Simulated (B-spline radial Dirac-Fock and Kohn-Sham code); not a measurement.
## Energy-loss ionisation edge N6 of Am

System: the free americium atom in the configuration [Rn] 5f7 7s2. Calculated with a radial atomic solver, using the first Born approximation with generalised oscillator strengths from a Dirac-Hartree-Slater potential (longitudinal and transverse terms; continuum final states only, so no white lines or fine structure). The edge is taken at 461.0 eV (tabulated value).

Generalised oscillator strength df/dE of the whole subshell in 10⁻³ per eV, against momentum transfer:

| q (1/a₀) | 6 eV above | 15 eV above | 20 eV above | 30 eV above |
| --- | --- | --- | --- | --- |
| 0.0400 | 0.525 | 0.505 | 0.517 | 0.631 |
| 0.0695 | 0.526 | 0.505 | 0.518 | 0.632 |
| 0.121 | 0.526 | 0.507 | 0.520 | 0.634 |
| 0.210 | 0.529 | 0.514 | 0.527 | 0.640 |
| 0.365 | 0.537 | 0.532 | 0.547 | 0.659 |
| 0.634 | 0.559 | 0.586 | 0.606 | 0.715 |
| 1.10 | 0.618 | 0.736 | 0.769 | 0.869 |
| 1.91 | 0.737 | 1.07 | 1.14 | 1.23 |
| 3.33 | 0.785 | 1.41 | 1.54 | 1.63 |
| 5.78 | 0.474 | 0.902 | 1.00 | 1.08 |
| 10.0 | 0.144 | 0.194 | 0.207 | 0.217 |
| 17.5 | 0.0245 | 0.0310 | 0.0327 | 0.0342 |
| 30.3 | 0.00138 | 0.00213 | 0.00231 | 0.00246 |

As q goes to zero the values tend to the optical oscillator strength. At 30 eV above the edge the largest value on this grid is at q = 3.33 per a₀; a free electron at rest would take up the loss of 491 eV at q = 6.01 per a₀, where the Bethe ridge forms once the loss is well above the edge energy.
